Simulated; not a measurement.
Exchange energies: the exact (Fock) value of the Kohn-Sham orbitals and density-functional approximations, as 100 (|E| - |E exact|)/|E exact|, negative where the magnitude is too small. Species: Rg [Rn] 5f14 6d10 7s1; Ba [Xe] 6s2; Be [He] 2s2; N4+ [He] 2s1; Cd [Kr] 4d10 5s2. All-electron calculation, non-relativistic Kohn-Sham, exchange-only B88, spin-polarised, spherical densities, point nucleus. Program: a radial shooting solver on a logarithmic mesh with Libxc functionals. Every spin shell is full or empty, so the densities are truly spherical. Functionals are evaluated on that one density, not self-consistently.

| functional | Rg | Ba | Be | N4+ | Cd |
|---|---|---|---|---|---|
| exact (hartree) | -586.847 | -189.025 | -2.65577 | -4.66670 | -148.732 |
| LDA | -3.29 | -4.65 | -13.15 | -13.29 | -4.89 |
| PBEsol | -1.59 | -2.18 | -5.37 | -5.59 | -2.26 |
| RPBE | -0.26 | -0.24 | +0.70 | +0.29 | -0.19 |
| OPTX | +2.24 | +1.33 | +0.06 | -0.17 | +1.23 |
| WC | -0.56 | -0.81 | -3.07 | -3.32 | -0.83 |
| AM05 | -3.15 | -4.35 | -10.32 | -10.38 | -4.55 |
| SOGGA | -1.60 | -2.19 | -5.51 | -5.77 | -2.27 |
| B86b | -0.05 | -0.01 | -0.09 | -0.40 | +0.05 |
| EV93 | -0.61 | -0.37 | +4.91 | +4.33 | -0.23 |
| revTPSS | -0.90 | -0.94 | +0.31 | +0.23 | -0.87 |
| SCAN | -0.06 | +0.13 | -0.17 | -0.13 | +0.21 |
| r2SCAN | -0.27 | -0.14 | -0.22 | -0.18 | -0.06 |
| MVS | +0.01 | +0.04 | -0.32 | -0.27 | +0.09 |

Run times: 5 timed runs behind this needed 0.06 to 0.34 s of wall time each (median 0.21 s), on one thread (processor not recorded).
